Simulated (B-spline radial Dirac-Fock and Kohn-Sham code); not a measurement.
## Neutral bohrium: differential elastic cross section for electrons at 1.05 keV

Method: relativistic (Dirac) partial waves in the static field of the Dirac-Fock atom with Furness-McCarthy exchange, without polarisation or absorption potentials. Computed with a B-spline atomic structure program.

The run's input, task.json:

```json
{"items": [{
  "Z": 107,
  "q": 0,
  "cfg": [[1, 0, 2], [2, 0, 2], [2, 1, 6], [3, 0, 2], [3, 1, 6], [3, 2, 10], [4, 0, 2], [4, 1, 6], [4, 2, 10], [4, 3, 14], [5, 0, 2], [5, 1, 6], [5, 2, 10], [5, 3, 14], [6, 0, 2], [6, 1, 6], [6, 2, 5], [7, 0, 2]],
  "A": 270,
  "rrms": 5.9733,
  "do": "elastic",
  "energies": [[1050.0, 0]],
  "theta": [5, 10, 15, 20, 25, 30, 35, 40, 45, 50, 55, 60, 65, 70, 75, 80, 85, 90, 95, 100, 105, 110, 115, 120, 125, 130, 135, 140, 145, 150, 155, 160, 165, 170, 175]
}]}
```

Command: `python xray2_run.py task.json out`

```
θ (°)  dσ/dΩ (a₀²/sr)  Sherman function
    5            87.4             0.001
   10            20.2             0.005
   15            6.30             0.010
   20            2.87             0.002
   25            1.55            -0.028
   30           0.862            -0.071
   35           0.515            -0.090
   40           0.401            -0.020
   45           0.407             0.086
   50           0.420             0.157
   55           0.372             0.200
   60           0.256             0.234
   65           0.121             0.250
   70          0.0339            -0.075
   75          0.0374            -0.711
   80           0.125            -0.283
   85           0.243            -0.117
   90           0.326            -0.036
   95           0.326             0.019
  100           0.243             0.070
  105           0.122             0.132
  110          0.0300             0.128
  115          0.0184            -0.832
  120          0.0945            -0.368
  125           0.217            -0.223
  130           0.318            -0.165
  135           0.337            -0.139
  140           0.260            -0.133
  145           0.127            -0.153
  150          0.0188            -0.304
  155          0.0202             0.187
  160           0.175             0.048
  165           0.462             0.019
  170           0.796             0.009
  175            1.06             0.003
```

The total elastic cross section is 11.6 a₀², the first transport cross section 2.73 a₀² and the second, weighted with (3/2) sin²θ, 2.98 a₀². The mean deflection is ⟨1 − cos θ⟩ = 0.236, and 11 % of the collisions scatter beyond 90°.

On this grid of angles the cross section has minima near 40°, 70°, 115°, 150°, from interference among the few low partial waves with large phase shifts.

Phase shifts modulo π (rad) for κ = −1 to −5: 0.281, 0.934, -1.277, -0.398, 0.611.
